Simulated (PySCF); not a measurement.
Spin-state energies of [Co(NCH)6]2+

[Co(NCH)6]2+ holds Co(II), d7, at total charge +2. The structure is a PBE0-D3(BJ)/def2-SVP, IEF-PCM water geometry optimised for multiplicity 4; coordination octahedral, point group C1, metal–donor distances 2.10 Å.

```
19

Co    0.000    0.000    0.000
N     0.002    2.104    0.001
C     0.014    3.252    0.008
H     0.027    4.339    0.015
N     0.000   -2.105    0.003
C     0.000   -3.252    0.007
H     0.000   -4.340    0.013
N     0.002   -0.003    2.103
C     0.012   -0.021    3.251
H     0.022   -0.042    4.338
N     0.003   -0.002   -2.103
C     0.014   -0.001   -3.251
H     0.024    0.000   -4.337
N     2.105    0.001   -0.002
C     3.253    0.008   -0.009
H     4.340    0.016   -0.017
N    -2.105   -0.001   -0.001
C    -3.253   -0.005   -0.005
H    -4.340   -0.007   -0.010
```

Method (PySCF 2.14, density fitting): CASSCF(7,5) with orbitals averaged over all microstates of the shell, strongly contracted NEVPT2 on the averaged canonical orbitals; basis x2c-TZVPall on the metal, x2c-SVPall elsewhere; spin-free X2C; IEF-PCM water; spin-orbit coupling by state interaction with the mean-field operator over all roots.

The unrestricted Kohn–Sham energies use the same basis, Hamiltonian, solvent and geometry. All energies are vertical, in cm⁻¹ above the lowest state with 2S+1 = 4; a negative value means that the lower spin is more stable.

```json
{"method": "TPSSh", "2S+1 = 2": "5181"}
{"method": "B3LYP", "2S+1 = 2": "5273"}
```

(1) What do CASSCF and NEVPT2 in the d shell give?

(2) How does exact exchange act on the 2S+1 = 2 state?

The functionals differ in more than their exact exchange.

The active space of the d orbitals alone lacks metal–ligand bonding pairs, which usually tilts NEVPT2 towards high spin.

The ground state is orbitally degenerate in this regular structure, which would distort (Jahn–Teller).

## Answers

(1) 
```tsv
method	2S+1 = 2
CASSCF	13266
NEVPT2	9030
```

(2) From TPSSh (10 % exact exchange) to B3LYP (20 %) it moves by +92 cm⁻¹ against the high-spin state, hardly at all.

Run times: 3 timed runs behind this (inputs of 19 atoms) took 53 s to 5.4 min of wall time each, on one thread of Arm Neoverse V1. The hosts were shared with other jobs, which can slow a run.
